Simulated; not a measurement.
Reactions of `[CH3][Al]([OH])[Se][GaH2]`.

Program: an electronic-structure code. Geometries: PBE0-D4/def2-TZVP. ΔE: electronic, gas phase. CCSD(T)/CBS adds triple-zeta CCSD(T) − MP2 to the extrapolated MP2 energy (def2 sets, frozen cores). This one scheme is used for every species, atoms too. Functionals use def2-TZVPP. No spin–orbit coupling; open shells (•) take unrestricted orbitals. Spin–orbit coupling would lower the free atoms: a little for Al, C, O; clearly for Ga, Se. Bonds to Br, Ga, Se are less sure, by a few kJ/mol each and by 10 to 20 or more in all where they break to atoms, as the def2 sets lack core-valence functions. Scalar relativity is left out up to krypton. One conformer a species, not always the lowest. Close contacts that the SMILES don't draw, and that count in the energies: Ga···O 2.10 Å in `[CH3][Al]([OH])[Se][GaH2]`; Ga···N 2.54 Å in `C[CH](N)[GaH2]`.

```csv
reaction,r2SCAN-D4 (kcal/mol),CCSD(T)/CBS(def2) (kcal/mol)
`[CH3][Al]([OH])[Se][GaH2]` + `N#CO` → `N#C[O][GaH2]` + `[CH3][Al]([OH])[SeH]`,11.7,12.3
`[CH3][Al]([OH])[Se][GaH2]` + CH₄ → `C[Se][GaH2]` + `[CH3][AlH][OH]`,53.9,52.9
`[CH3][Al]([OH])[Se][GaH2]` → Al• + C• + Ga• + 6 H• + O• + Se•,879.9,879.5
`[CH3][Al]([OH])[Se][GaH2]` + HBr → `[CH3][Al]([OH])[Br]` + `[GaH2][SeH]`,-3.2,-2.7
`[CH3][Al]([OH])[Se][GaH2]` + H₂S → `[CH3][Al]([OH])[SH]` + `[GaH2][SeH]`,9.6,10.5
`[CH3][Al]([OH])[Se][GaH2]` + SiH₄ → `[CH3][Al]([OH])[SiH3]` + `[GaH2][SeH]`,36.9,37.9
`[CH3][Al]([OH])[Se][GaH2]` + `CNC` → `C[N](C)[GaH2]` + `[CH3][Al]([OH])[SeH]`,23.5,22.5
`[CH3][Al]([OH])[Se][GaH2]` + H₂ → `[GaH2][SeH]` + `[CH3][AlH][OH]`,35.2,34.8
`[CH3][Al]([OH])[Se][GaH2]` + `C#C[SiH3]` → `C#C[SiH2][GaH2]` + `[CH3][Al]([OH])[SeH]`,33.3,33.8
`[CH3][Al]([OH])[Se][GaH2]` + `CCN` → `C[CH](N)[GaH2]` + `[CH3][Al]([OH])[SeH]`,43.8,43.8
```

Largest T1 diagnostic: 0.018, for Al•.

Wall times of runs on species here (2 to 12 atoms): PBE0-D4/def2-TZVPP single point (21 runs), 0.05 to 7 s each on 2 to 4 threads, plus one NVIDIA H100 GPU for one of the runs; PBE0-D4/def2-TZVP vibrational analysis (21 runs), 0.15 s to 3.6 min each on 2 to 4 threads, plus one NVIDIA H100 GPU for 2 of the runs. They ran on various AMD EPYC, Arm Neoverse and Intel Xeon processors (where recorded). Some hosts and some GPUs were shared with other jobs. The program was a development build.
